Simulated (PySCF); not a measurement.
Isomers of C8H6OS, one GFN2-xTB conformer each. Single-point energies are computed at PBE0/pcSseg-1 (PySCF, gas phase, no added dispersion term), electronic only.

Problem. Rank them by PBE0/pcSseg-1 energy, lowest first (kJ/mol).
A. `[cH:1]1[cH:2][o:3][c:4](-[c:5]2[cH:6][cH:7][cH:8][s:9]2)[cH:10]1` with O3–C4–C5–C6 0°
B. `[OH:1][c:2]1[cH:3][cH:4][c:5]2[cH:6][s:7][cH:8][c:9]2[cH:10]1` with H–O1–C2–C3 180°
C. `[SH:1][c:2]1[cH:3][o:4][c:5]2[cH:6][cH:7][cH:8][cH:9][c:10]12` with H–S1–C2–C3 180°
D. `c1cc(C#CC(C)=O)sc1`
E. `[cH:1]1[cH:2][s:3][c:4](-[c:5]2[cH:6][cH:7][o:8][cH:9]2)[cH:10]1` with S3–C4–C5–C6 180°

Solution. B (0.0), C (3.6), A (48.3), E (58.4), D (173.3).

As drawn, the lowest has an O–H bond, which the highest lacks; the highest has a C=O bond and a C≡C bond, which the lowest lacks. Neighbours about 10 kJ/mol apart or less (Oc1ccc2cscc2c1 and Sc1coc2ccccc12; c1coc(-c2cccs2)c1 and c1csc(-c2ccoc2)c1) can change places with a better method, another conformer or zero-point energy. GFN2-xTB itself gives, in the same order: 34.4, 0.0, 46.4, 51.0, 220.5. GFN2-xTB puts Sc1coc2ccccc12 lowest instead; measured from each level's own lowest isomer, the values differ by up to 47.2 kJ/mol (CC(=O)C#Cc1cccs1: 220.5 against 173.3).

Problem. Which frontier levels, dipoles and rotational constants go with these structures?

Solution. 
```json
{"SMILES": "Oc1ccc2cscc2c1", "HOMO (eV, PBE0/pcSseg-1)": "-5.76", "LUMO (eV)": "-1.48", "dipole (D)": "0.88", "A, B, C (MHz)": "3331, 780.1, 632.1"}
{"SMILES": "Sc1coc2ccccc12", "HOMO (eV, PBE0/pcSseg-1)": "-6.19", "LUMO (eV)": "-0.87", "dipole (D)": "1.16", "A, B, C (MHz)": "2354, 935.6, 669.5"}
{"SMILES": "c1coc(-c2cccs2)c1", "HOMO (eV, PBE0/pcSseg-1)": "-5.87", "LUMO (eV)": "-1.18", "dipole (D)": "0.19", "A, B, C (MHz)": "3420, 775.6, 632.2"}
{"SMILES": "c1csc(-c2ccoc2)c1", "HOMO (eV, PBE0/pcSseg-1)": "-6.10", "LUMO (eV)": "-0.96", "dipole (D)": "0.99", "A, B, C (MHz)": "3462, 746.2, 613.9"}
{"SMILES": "CC(=O)C#Cc1cccs1", "HOMO (eV, PBE0/pcSseg-1)": "-7.01", "LUMO (eV)": "-2.21", "dipole (D)": "4.20", "A, B, C (MHz)": "3507, 490.8, 431.7"}
```

Time and hardware: 5 timed runs behind this (PBE0/pcSseg-1 NMR shielding; inputs of 16 atoms) took 31 to 45 s of wall time each (median 36 s), on one thread of Intel Xeon Platinum 8375C (where recorded). Some hosts were shared, so the times are rough.
